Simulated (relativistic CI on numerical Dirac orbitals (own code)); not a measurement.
**Energy levels of Og70+**

Method of calculation: Dirac-Coulomb-Breit CI, separate exchange-only KLI orbitals for each configuration, model QED, unscaled Slater integrals (own radial code, finite nucleus).

CI space (outside the closed core [Ar] 3d10): 4s²4p⁶4d¹⁰4f², 4s²4p⁶4d⁹4f³, 4s²4p⁶4d¹⁰4f5s, 4s²4p⁵4d¹⁰4f³, 4s²4p⁶4d¹⁰5s², 4s²4p⁶4d¹⁰4f5p, 4s²4p⁶4d⁹4f²5s, 4s4p⁶4d¹⁰4f³, 4s²4p⁶4d¹⁰5s5p, 4s²4p⁶4d¹⁰4f5d, 4s²4p⁶4d⁹4f²5p, 4s²4p⁶4d¹⁰4f5f, 4s²4p⁶4d¹⁰4f5g, 4s²4p⁶4d¹⁰5p5d, 4s²4p⁵4d¹⁰4f²5s, 4s²4p⁶4d¹⁰4f6s, 4s²4p⁶4d¹⁰4f6p, 4s²4p⁶4d¹⁰4f6d, 4s²4p⁶4d¹⁰4f6g, 4s4p⁶4d¹⁰4f5s², 4s²4p⁶4d¹⁰4f7s, 4s²4p⁶4d¹⁰5s5d, 4s²4p⁶4d⁹5s²5d, 4s²4p⁶4d¹⁰5p², 4s²4p⁶4d⁹5s5p², 4s²4p⁶4d¹⁰5d², 4s²4p⁶4d⁹5s5d². Double excitations out of closed p, d and f shells are left out; levels of such configurations are missing from the list, as are those of other unlisted configurations, and high levels can miss mixing partners.

The lowest level is 4s²4p⁶4d¹⁰4f² ³H4, with 77 % of that term; Hund's rules for 4s²4p⁶4d¹⁰4f² give ³H with J = 4, in agreement.

```tsv
No.	Configuration	Term	J	E (10³ cm⁻¹)	%	Landé g	jj configuration (%)
1	4s²4p⁶4d¹⁰4f²	³H	4	0.0	77	0.838	4f5/2^2 (100)
2	4s²4p⁶4d¹⁰4f²	³F	2	60.4	62	0.807	4f5/2^2 (99)
3	4s²4p⁶4d¹⁰4f²	³P	0	217.0	66		4f5/2^2 (99)
4	4s²4p⁶4d¹⁰4f²	³H	5	481.1	100	1.020	4f5/2 4f7/2 (100)
5	4s²4p⁶4d¹⁰4f²	¹G	4	509.6	42	1.044	4f5/2 4f7/2 (100)
6	4s²4p⁶4d¹⁰4f²	³F	3	515.6	100	1.071	4f5/2 4f7/2 (100)
7	4s²4p⁶4d¹⁰4f²	¹I	6	584.8	77	1.026	4f5/2 4f7/2 (99)
8	4s²4p⁶4d¹⁰4f²	³P	2	588.4	53	1.157	4f5/2 4f7/2 (99)
9	4s²4p⁶4d¹⁰4f²	³P	1	633.5	100	1.489	4f5/2 4f7/2 (100)
10	4s²4p⁶4d¹⁰4f²	³H	6	994.4	77	1.116	4f7/2^2 (99)
11	4s²4p⁶4d¹⁰4f²	³F	4	1006.6	59	1.130	4f7/2^2 (100)
12	4s²4p⁶4d¹⁰4f²	¹D	2	1090.8	49	1.163	4f7/2^2 (100)
13	4s²4p⁶4d¹⁰4f²	¹S	0	1243.3	66		4f7/2^2 (99)
14	4d⁹4f³(2H°)	³G°	4	3424.0	22	0.910	4d5/2^5 4f5/2^3 (99)
15	4d⁹4f³(4I°)	⁵H°	3	3443.0	34	0.759	4d5/2^5 4f5/2^3 (96)
16	4d⁹4f³(4I°)	⁵G°	2	3452.1	59	0.487	4d5/2^5 4f5/2^3 (97)
17	4d⁹4f³(2H°)	³H°	5	3455.5	23	0.931	4d5/2^5 4f5/2^3 (98)
18	4d⁹4f³(4I°)	³L°	7	3476.4	33	0.953	4d5/2^5 4f5/2^3 (99)
19	4d⁹4f³(4I°)	³K°	6	3478.0	25	0.943	4d5/2^5 4f5/2^3 (99)
20	4d⁹4f³(2D°)	³D°	2	3495.0	29	1.136	4d5/2^5 4f5/2^3 (98)
21	4d⁹4f³(2D°)	³P°	1	3519.4	28	1.258	4d5/2^5 4f5/2^3 (97)
22	4d⁹4f³(2D°)	³G°	4	3537.4	27	1.027	4d5/2^5 4f5/2^3 (98)
23	4d⁹4f³(2D°)	³F°	3	3560.4	26	1.092	4d5/2^5 4f5/2^3 (98)
24	4d⁹4f³(2F°)	³P°	0	3594.8	49		4d5/2^5 4f5/2^3 (97)
25	4d⁹4f³(2F°)	³F°	3	3643.2	24	1.019	4d5/2^5 4f5/2^3 (97)
26	4d⁹4f³(2F°)	³H°	5	3648.0	25	1.004	4d5/2^5 4f5/2^3 (98)
27	4d⁹4f³(2F°)	³P°	1	3664.8	25	1.293	4d5/2^5 4f5/2^3 (96)
28	4d⁹4f³(2F°)	³D°	2	3677.4	23	1.078	4d5/2^5 4f5/2^3 (97)
29	4d⁹4f³(2F°)	³G°	4	3683.5	23	1.011	4d5/2^5 4f5/2^3 (98)
30	4d⁹4f³(4I°)	⁵H°	5	3882.1	39	1.070	4d5/2^5 4f5/2^2 4f7/2 (99)
31	4d⁹4f³(2G°)	³F°	4	3908.6	22	1.134	4d5/2^5 4f5/2^2 4f7/2 (99)
32	4d⁹4f³(4I°)	⁵L°	8	3910.9	45	1.044	4d5/2^5 4f5/2^2 4f7/2 (100)
33	4d⁹4f³(4I°)	⁵I°	6	3913.7	38	1.077	4d5/2^5 4f5/2^2 4f7/2 (98)
34	4d⁹4f³(4I°)	⁵G°	3	3916.9	27	1.055	4d5/2^5 4f5/2^2 4f7/2 (99)
35	4d⁹4f³(2K°)	³H°	4	3923.0	35	0.964	4d5/2^5 4f5/2^2 4f7/2 (97)
36	4d⁹4f³(4I°)	⁵K°	7	3924.2	41	1.055	4d5/2^5 4f5/2^2 4f7/2 (99)
37	4d⁹4f³(4I°)	⁵G°	3	3924.6	29	1.092	4d5/2^5 4f5/2^2 4f7/2 (98)
38	4d⁹4f³(4I°)	³I°	5	3944.7	31	1.014	4d5/2^5 4f5/2^2 4f7/2 (99)
39	4d⁹4f³(4F°)	⁵D°	2	3960.8	31	1.529	4d5/2^5 4f5/2^2 4f7/2 (97)
40	4d⁹4f³(2K°)	³M°	9	3962.7	35	1.042	4d5/2^5 4f5/2^2 4f7/2 (99)
41	4d⁹4f³(2G°)	³F°	3	3963.9	30	1.018	4d5/2^5 4f5/2^2 4f7/2 (97)
42	4d⁹4f³(2K°)	³H°	4	3965.1	28	0.999	4d5/2^5 4f5/2^2 4f7/2 (98)
43	4d⁹4f³(4I°)	³K°	6	3968.5	30	1.016	4d5/2^5 4f5/2^2 4f7/2 (99)
44	4d⁹4f³(4F°)	⁵G°	5	3972.5	29	1.133	4d5/2^5 4f5/2^2 4f7/2 (98)
45	4d⁹4f³(2K°)	³M°	10	3977.8	37	1.040	4d5/2^5 4f5/2^2 4f7/2 (99)
```

Energies count from the lowest computed level; ° marks odd parity. Percentages are summed over parent terms; the parents shown are those of the largest component, closed shells are left out there. Filled j subshells are mostly left out of the jj labels.

The mean weight of the leading LS term, summed over parents, in these 45 levels is 43 %, and that of the leading jj configuration (from the same eigenvectors) 98 %, so jj coupling describes them better and the LS labels are nominal.

At this charge energies of transitions that change n are usually good to better than 1 %, and those within a shell (Δn = 0) to a few per cent.

LS names give the leading component of a level, which can be under half, so a name can repeat, a term be missing and a line seem to break the LS rules.

Timing: the run behind this needed 5.2 s of wall time on one thread of Intel Xeon Platinum 8259CL (Skylake/Cascade Lake). The host was shared with other jobs.
